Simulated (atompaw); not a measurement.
Which change was made? (Np, PAW (atompaw))

atompaw 4.2.0.5 input, output lines left out:

```
Np 93
LDA-PW scalarrelativistic loggrid 2001 logderivrange -6 5 276
7 7 6 5 0 0
7 1 0
6 2 2
5 3 3
0 0 0
c
c
c
c
c
v
v
c
c
c
c
v
v
c
c
c
v
c
v
3
3.00 2.75 2.05 1.60
n
n
y
0.35
n
y
-0.15
n
custom polynom2 7 10 vanderbiltortho besselshape
bessel
1.60
3.00
3.00
3.00
3.00
3.00
3.00
3.00
```

Cutoffs, loose and tight: the cutoffs (Ry, on a coarse ladder) from which the occupation-weighted sum of valence levels, in a spherical-Bessel basis at the reference potential, stays within 10 and 1 mRy of its value at 400 Ry. They see the waves, projectors and local potential, not the compensation charge or the core.

The base gives: outcome: generated; cutoff, loose: 25 Ry; cutoff, tight: 50 Ry; bound ghosts: s.

Q: After one change the result is: outcome: generated; cutoff, loose: 40 Ry; cutoff, tight: 140 Ry; bound ghosts: none. Which change was it?
A. local potential bessel scheme, radius 2.76 bohr
B. wave 6p (bound): rc 3.00 bohr becomes 6p (bound): rc 1.86 bohr
C. all radii scaled by about 0.85 (s 1.36, p 2.56, d 2.56, f 2.56 bohr); local potential bessel scheme, radius 1.74 bohr; augmentation besselshape compensation charge, radius 2.34 bohr; PAW radius 2.56 bohr; waves and projectors: custom polynom2 7 10 vanderbiltortho; core correction smooth core density matched at 1.36 bohr

A: C. The others give: wave 6p (bound): rc 3.00 bohr becomes 6p (bound): rc 1.86 bohr → outcome: generated; cutoff, loose: 21 Ry; cutoff, tight: 40 Ry; bound ghosts: s | local potential bessel scheme, radius 2.76 bohr → outcome: generated; cutoff, loose: 25 Ry; cutoff, tight: 50 Ry; bound ghosts: none.

Cost: 4 timed runs behind this needed 26 to 27 s of wall time each, on one thread (processor not recorded).
